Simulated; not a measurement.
Calculated with an electronic-structure code (gas phase, PBE0-D4/def2-TZVP geometries, no zero-point term in ΔE). CBS: MP2 limit from def2 TZ/QZ plus the TZ coupled-cluster correction, frozen cores. Functionals use def2-TZVPP. B3LYP here is the variant with VWN-RPA as its local correlation; programs differ in this. HSE06 is defined as in plane-wave codes. def2 core potentials past Kr. For Ga, In outer-core shells are correlated without core-valence functions, which leaves a few kJ/mol of doubt a bond. Scalar relativity is left out up to krypton.

Consider the ligand exchange at a Ga–C bond: `C=[C]([GaH2])[InH2]` + `CNC` → `C[N](C)[GaH2]` + `C=[CH][InH2]`.

| level | ΔE (kJ/mol) | difference from CCSD(T)/CBS |
| --- | --- | --- |
| PBE-D4 | -57.5 | -1.2 |
| revPBE-D4 | -57.9 | -1.6 |
| BLYP-D4 | -62.5 | -6.2 |
| r2SCAN-D4 | -60.1 | -3.8 |
| B97M-V | -58.8 | -2.5 |
| PBE0-D4 | -53.6 | 2.7 |
| B3LYP-D4 | -59.0 | -2.7 |
| r2SCANh-D4 | -58.3 | -2.0 |
| r2SCAN0-D4 | -56.0 | 0.3 |
| HSE06-D4 | -53.4 | 2.9 |
| BHLYP-D4 | -54.2 | 2.1 |
| CAM-B3LYP-D4 | -60.9 | -4.6 |
| ωB97X-V | -56.5 | -0.2 |
| B2PLYP | -59.1 | -2.8 |
| PBE-QIDH | -54.3 | 2.0 |
| PBE | -56.9 | -0.6 |
| revPBE | -53.3 | 3.0 |
| BLYP | -60.4 | -4.1 |
| PBE0 | -53.2 | 3.1 |
| B3LYP | -58.0 | -1.7 |
| r2SCANh | -58.1 | -1.8 |
| r2SCAN0 | -55.8 | 0.5 |
| HSE06 | -53.0 | 3.3 |
| BHLYP | -55.6 | 0.7 |
| LC-ωPBE | -56.4 | -0.1 |
| RPA@PBE/def2-TZVPP | -57.9 | -1.6 |
| HF/def2-SVP | -53.3 | 3.0 |
| MP2/def2-SVP | -64.4 | -8.1 |
| CCSD/def2-SVP | -65.7 | -9.4 |
| CCSD(T)/def2-SVP | -66.9 | -10.6 |
| HF/def2-TZVPP | -49.6 | 6.7 |
| MP2/def2-TZVPP | -57.6 | -1.3 |
| SCS-MP2/def2-TZVPP | -57.7 | -1.4 |
| CCSD/def2-TZVPP | -57.8 | -1.5 |
| CCSD(T)/def2-TZVPP | -58.7 | -2.4 |
| HF/def2-QZVPP | -50.3 | 6.0 |
| SCS-MP2/def2-QZVPP | -56.7 | -0.4 |
| HF/CBS(def2) | -50.4 | 5.9 |
| MP2/CBS(def2) | -55.2 | 1.1 |
| CCSD/CBS(def2) | -55.4 | 0.9 |
| CCSD(T)/CBS | -56.3 | 0 |

Largest T1 diagnostic among the species: 0.015.

Leaving LDA and LC-ωPBE aside and taking each functional with its dispersion term where it has one, the values spread over 9.2 kJ/mol, from BLYP-D4 to HSE06-D4. LDA lies −9.4 kJ/mol from PBE without D4. From PBE to PBE0 (25 % exact exchange), in def2-TZVPP and without D4, ΔE moves by +3.7 kJ/mol. In def2-TZVPP, CCSD(T) changes the Hartree–Fock value by −9.1 kJ/mol (the triples alone add −1.0 kJ/mol) and MP2 changes it by −8.0 kJ/mol.

CCSD(T)/CBS has its own doubt, a few kJ/mol and more with outer-core shells, so smaller differences from it don't rank the levels.

Wall times of runs on species here (8 to 12 atoms): revPBE-D4/def2-TZVPP single point (4 runs), 1.1 to 4.4 s each; PBE0-D4/def2-TZVPP single point (4 runs), 1.4 to 7.5 s each; B3LYP-D4/def2-TZVPP single point (4 runs), 2.3 to 12 s each; r2SCANh-D4/def2-TZVPP single point (4 runs), 2.7 to 12 s each; MP2/def2-QZVPP single point (3 runs), 9 to 49 s each; PBE0-D4/def2-TZVP vibrational analysis (4 runs), 51 s to 6.4 min each. They ran on 2 to 4 threads of Arm Neoverse V1 or Arm Neoverse V2 (where recorded). Some hosts were shared, and the program was a development build.
